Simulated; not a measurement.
Ideal-gas functions of `[SiH3][CH2][ZnH]` at 298.15 K and 1 bar, from a frequency run at PBE0-D4/def2-TZVP.

Molar mass 111.53 g/mol, point group Cs (symmetry number 1), electronic degeneracy 1, moments of inertia 23.925, 236.141, 251.116 u Å². Harmonic wavenumbers (cm⁻¹, unscaled): 119, 120, 407, 448, 486, 491, 677, 727, 752, 935, 951, 959, 965, 979, 1379, 1908, 2195, 2200, 2202, 3048, 3104.

Use S(trans) = R[1.5 ln M + 2.5 ln T − 1.1517]; rotational temperatures θ = 24.2544 K / I; S(rot) = R[ln(√π/σ · √(T³/θAθBθC)) + 1.5]; for each mode x = 1.438777 ν̃/T, S = R[x/(eˣ − 1) − ln(1 − e⁻ˣ)] and H = RT x/(eˣ − 1); 1 cm⁻¹ = 0.0119627 kJ/mol; R = 8.31446 J/(mol·K).

**Question.** By hand: the entropy, in J/(mol·K).

**Answer.** Translation 167.7. Rotation: θ = 1.0138, 0.1027, 0.0966 K, giving 107.4. Vibration, mode by mode: 13.04, 12.97, 3.92, 3.35, 2.90, 2.85, 1.40, 1.15, 1.05, 0.51, 0.48, 0.46, 0.45, 0.43, 0.08, 0.01, 0.00, 0.00, 0.00, 0.00, 0.00, in all 45.1. Electronic 0.0. Sum 320.2 J/(mol·K).

**Question.** By hand: H − E and G − E in kJ/mol, counted from the electronic energy.

**Answer.** Zero-point energy ½ × 25052 × 0.0119627 = 149.8; thermal vibration 7.8; translation, rotation and pV give 4 RT = 9.9. H − E = 167.5 kJ/mol, and G − E = 167.5 − 298.15 × 320.2/1000 = 72.0 kJ/mol.

Vibration gives 14 % of the entropy, 26.0 J/(mol·K) of it from the modes under 150 cm⁻¹: soft modes count most, and the harmonic formula is weakest for them.

Wall times of runs on this molecule (9 atoms): PBE0-D4/def2-TZVP relaxation, 11 s; PBE0-D4/def2-TZVP vibrational analysis, 62 s. They ran on 4 threads of Intel Xeon Platinum 8488C. The hosts were shared, and the program was a development build.
